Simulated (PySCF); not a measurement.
A PySCF script (with the pyscf-properties extension) for the NMR shieldings of SMILES C=[CH][Al]([Br])[n]1cccc1, C₆H₇AlBrN, on a GFN2-xTB geometry:

```python
import basis_set_exchange as bse
import numpy as np
from pyscf import gto, dft
from pyscf.prop import nmr

atoms = """
C     3.647803    0.512914   -0.121567
C     2.344160    0.781500   -0.202798
Al    1.040488   -0.622194    0.248198
Br    1.722797   -2.669250    0.897311
N    -0.760067   -0.348044    0.167880
C    -1.330276    0.850021   -0.212724
C    -2.686739    0.743303   -0.174821
C    -2.986907   -0.573701    0.246856
C    -1.800681   -1.211625    0.447155
H     4.011335   -0.459738    0.187161
H     4.415694    1.238710   -0.355669
H     2.048587    1.780929   -0.520494
H    -0.706595    1.684823   -0.479856
H    -3.397097    1.509691   -0.418079
H    -3.966735   -0.988441    0.383525
H    -1.603366   -2.219954    0.768896
"""
names = dict.fromkeys(["C", "Al", "Br", "N", "H"], "pcSseg-1")
basis = {el: gto.basis.parse(bse.get_basis(n, elements=[el], fmt="nwchem")) for el, n in names.items()}
mol = gto.M(atom=atoms, basis=basis, charge=0, verbose=0)
mf = dft.RKS(mol, xc="PBE0")
mf.grids.level = 2
mf.grids.alignment = dft.numint.BLKSIZE   # the property module wants whole blocks of grid points
mf.conv_tol = 1e-9
mf.kernel()

calc = nmr.RKS(mf)   # GIAO
C = mf.mo_coeff
Co = C[:, mf.mo_occ > 0]
resp = mf.gen_response(singlet=True, hermi=2)
def vind(x):   # induced exchange potential for any number of trial vectors
    d = np.einsum("pi,xij,qj->xpq", C, 2 * x.reshape(-1, C.shape[1], Co.shape[1]), Co, optimize=True)
    return np.einsum("xpq,pi,qj->xij", resp(d - d.transpose(0, 2, 1)), C, Co, optimize=True).ravel()
mo1, _ = nmr.rhf.solve_mo1(calc, with_cphf=vind)
sigma = calc.kernel(mo1)
for i, s in enumerate(sigma):   # ppm
    w = np.linalg.eigvalsh((s + s.T) / 2)
    print("%2d %-2s iso %8.1f  s11 %8.1f  s22 %8.1f  s33 %8.1f" % (i, mol.atom_pure_symbol(i), w.mean(), *w))
```

Problem. What does it print?

Solution. 
```
 0 C  iso     28.3  s11   -106.3  s22     24.9  s33    166.2
 1 C  iso     45.8  s11    -65.5  s22     27.0  s33    176.1
 2 Al iso    390.2  s11    343.4  s22    378.6  s33    448.5
 3 Br iso   2764.3  s11   2463.2  s22   2862.9  s33   2966.9
 4 N  iso     66.0  s11    -10.4  s22      9.9  s33    198.4
 5 C  iso     59.4  s11    -21.9  s22     61.8  s33    138.2
 6 C  iso     68.6  s11    -16.9  s22     60.9  s33    161.6
 7 C  iso     68.3  s11    -18.9  s22     61.0  s33    162.8
 8 C  iso     57.1  s11    -24.4  s22     59.0  s33    136.6
 9 H  iso     24.7  s11     21.5  s22     22.5  s33     30.1
10 H  iso     24.4  s11     21.8  s22     23.7  s33     27.8
11 H  iso     24.8  s11     23.4  s22     23.4  s33     27.6
12 H  iso     24.7  s11     20.3  s22     25.7  s33     28.0
13 H  iso     25.0  s11     22.4  s22     25.4  s33     27.1
14 H  iso     24.9  s11     22.3  s22     25.4  s33     27.1
15 H  iso     24.5  s11     19.3  s22     24.9  s33     29.3
```

These numbers come from an equivalent density-fitted implementation of the same equations, which agrees with the script to about 0.01 ppm for H and up to a few tenths of a ppm for heavy atoms, so last digits may differ.

Relativistic effects, spin–orbit coupling among them, are left out; they matter for Br and for the light atoms bonded to it.

Size and cost of the density-fitted run: 219 basis functions, 65 s wall time on 1 thread of an Arm Neoverse V2, shared host; peak memory 0.98 GiB.
